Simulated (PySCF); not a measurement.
(Me2Al-mu-OiPr)2: computed shieldings and shifts

(Me2Al-mu-OiPr)2, C10H26Al2O2, point group C1.

Cartesian coordinates in Å; atom numbers follow the order of the lines, from 1:
```xyz
40

Al    0.7316    1.3386   -0.1388
C    -0.1223    2.8893   -0.9864
C     2.5706    1.4156    0.5392
O     0.4338   -0.2133   -1.1336
C     1.1058   -0.6413   -2.3130
C     2.3212   -1.4736   -1.9473
C     0.1333   -1.3775   -3.2137
Al   -0.7929   -1.0708   -0.0149
C    -0.0449   -2.7149    0.7504
C    -2.6260   -1.0062   -0.7163
O    -0.4409    0.4539    1.0198
C    -1.2298    1.0025    2.0695
C    -1.7039   -0.1135    2.9804
C    -0.4230    2.0506    2.8117
H    -1.1775    2.6894   -1.2383
H     0.3864    3.1623   -1.9276
H    -0.1009    3.7929   -0.3535
H     2.7123    2.2364    1.2626
H     3.3025    1.5841   -0.2700
H     2.8548    0.4789    1.0476
H     1.4426    0.2717   -2.8379
H     2.9932   -0.9091   -1.2852
H     2.0151   -2.3918   -1.4229
H     2.8832   -1.7600   -2.8491
H     0.6176   -1.6630   -4.1590
H    -0.7383   -0.7480   -3.4428
H    -0.2238   -2.3008   -2.7277
H    -0.6671   -3.1096    1.5716
H     0.9680   -2.5536    1.1560
H     0.0281   -3.5227    0.0013
H    -2.7641   -1.7019   -1.5617
H    -3.3797   -1.2868    0.0395
H    -2.8894    0.0013   -1.0808
H    -2.1122    1.4893    1.6122
H    -2.3361    0.2847    3.7874
H    -0.8441   -0.6333    3.4304
H    -2.3029   -0.8521    2.4247
H    -0.1042    2.8592    2.1350
H    -1.0229    2.5082    3.6120
H     0.4741    1.5982    3.2621
```

GIAO calculations in PySCF 2.14 on the PBE0-D3(BJ)/def2-SVP structure: isolated species, non-relativistic, equivalent atoms averaged; basis pcSseg-1 (pcSseg-2 on Al).

(1) Give the isotropic shieldings (ppm) with B3LYP, PBE, PBE0.

(2) And the chemical shifts, against references computed in the same way?

(3) Which part of the shielding of Al1/Al8 depends on the functional?

Results:

(1) 
```json
{"atoms": "Al1/Al8", "environment": "aluminium bonded to 2 C, 2 O", "B3LYP": "396.7", "PBE": "387.7", "PBE0": "404.0"}
{"atoms": "O4/O11", "environment": "oxygen bonded to C, 2 Al", "B3LYP": "238.8", "PBE": "228.2", "PBE0": "243.5"}
{"atoms": "C5/C12", "environment": "carbon bonded to 2 C, O, H", "B3LYP": "110.3", "PBE": "109.6", "PBE0": "117.1"}
{"atoms": "C6/C7/C13/C14", "environment": "carbon bonded to C, 3 H", "B3LYP": "151.7", "PBE": "152.4", "PBE0": "157.4"}
{"atoms": "C2/C3/C9/C10", "environment": "carbon bonded to Al, 3 H", "B3LYP": "189.6", "PBE": "190.2", "PBE0": "194.4"}
{"atoms": "H21/H34", "environment": "hydrogen on a carbon bonded to 2 C, O", "B3LYP": "27.42", "PBE": "27.02", "PBE0": "27.31"}
{"atoms": "H22/H23/H24/H25/H26/H27/H35/H36/H37/H38/H39/H40", "environment": "hydrogen on a carbon bonded to C", "B3LYP": "30.13", "PBE": "29.94", "PBE0": "30.03"}
{"atoms": "H15/H16/H17/H18/H19/H20/H28/H29/H30/H31/H32/H33", "environment": "hydrogen on a carbon bonded to Al", "B3LYP": "32.04", "PBE": "31.82", "PBE0": "31.90"}
{"atoms": "HOMO–LUMO gap (eV)", "environment": "–", "B3LYP": "7.10", "PBE": "5.51", "PBE0": "7.60"}
```

(2) 
```
                                          atoms  nucleus, reference  B3LYP    PBE   PBE0
                                        Al1/Al8  ²⁷Al, [Al(H2O)6]3+  174.4  173.1  172.2
                                         O4/O11            ¹⁷O, H2O   95.2  106.5   91.1
                                         C5/C12            ¹³C, TMS   68.9   70.4   67.3
                                  C6/C7/C13/C14            ¹³C, TMS   27.5   27.6   27.0
                                   C2/C3/C9/C10            ¹³C, TMS  -10.4  -10.2  -10.0
                                        H21/H34             ¹H, TMS   3.96   4.18   3.96
H22/H23/H24/H25/H26/H27/H35/H36/H37/H38/H39/H40             ¹H, TMS   1.25   1.25   1.24
H15/H16/H17/H18/H19/H20/H28/H29/H30/H31/H32/H33             ¹H, TMS  -0.66  -0.63  -0.64
```

(3) Diamagnetic: B3LYP 806, PBE 807, PBE0 806 ppm; paramagnetic: B3LYP -409, PBE -419, PBE0 -402 ppm. The diamagnetic part, set mainly by inner electrons, hardly moves; the paramagnetic part goes with low-lying magnetically allowed excitations and carries the spread.

Experimental scales use liquid or dissolved standards, which lie at an offset from isolated H2O (liquid H2O: subtract about 36 ppm).

Wall times with 40 atoms in the input: B3LYP/pcSseg-1 Al:pcSseg-2 NMR shielding, 4.5 min; PBE0/pcSseg-1 Al:pcSseg-2 NMR shielding, 4.7 min; PBE/pcSseg-1 Al:pcSseg-2 NMR shielding, 5.4 min. They ran on 2 threads of Intel Xeon Platinum 8259CL. The times give a sense of scale, and aren't a controlled comparison. The hosts were shared with other jobs, which can slow a run.
